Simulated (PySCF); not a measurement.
[Ti(OCH3)2(SH)2], neutral singlet in the gas phase. 

Z-matrix (Å, degrees):
```
Ti
O 1 1.7617
C 2 1.4009 1 158.08
H 3 1.1123 2 110.07 1 -113.05
H 3 1.1123 4 108.29 2 120.12
H 3 1.1129 4 108.65 5 117.77
O 1 1.7700 2 115.59 3 0.48
C 7 1.4027 1 149.67 2 -97.37
H 8 1.1126 7 110.62 1 109.10
H 8 1.1128 9 108.14 7 -120.67
H 8 1.1138 9 108.79 10 -118.09
S 1 2.3195 2 105.08 3 -114.16
H 12 1.3667 1 90.58 2 -170.53
S 1 2.3231 2 110.69 3 124.78
H 14 1.3656 1 90.36 2 -149.55
```
Charge 0, multiplicity 1.

All levels are single points at this geometry (BP86-D3(BJ)/def2-SVP); Pople sets use spherical d functions. Orbital energies aren't observables, and empty levels follow the basis.

| level | HOMO (eV) | LUMO (eV) | gap (eV) | dipole (D) | vertical IE, Delta-SCF (eV) |
|---|---|---|---|---|---|
| B3LYP-D3(BJ)/def2-TZVP in PySCF | -6.72 | -2.15 | 4.57 | 3.49 | – |
| TPSSh-D3(BJ)/def2-TZVP in PySCF | -6.33 | -2.40 | 3.93 | 3.62 | – |
| B3LYP/6-311+G** (LANL2DZ on Ti) in PySCF | -6.78 | -2.40 | 4.38 | 3.72 | – |
| B3LYP/LANL2DZ in PySCF | -6.80 | -2.39 | 4.42 | 4.68 | – |
| BP86/6-31G* (LANL2DZ on Ti) in PySCF | -5.85 | -2.92 | 2.93 | 4.20 | – |
| PBE/6-31G* (LANL2DZ on Ti) in PySCF | -5.75 | -2.82 | 2.93 | 4.19 | 8.34 |
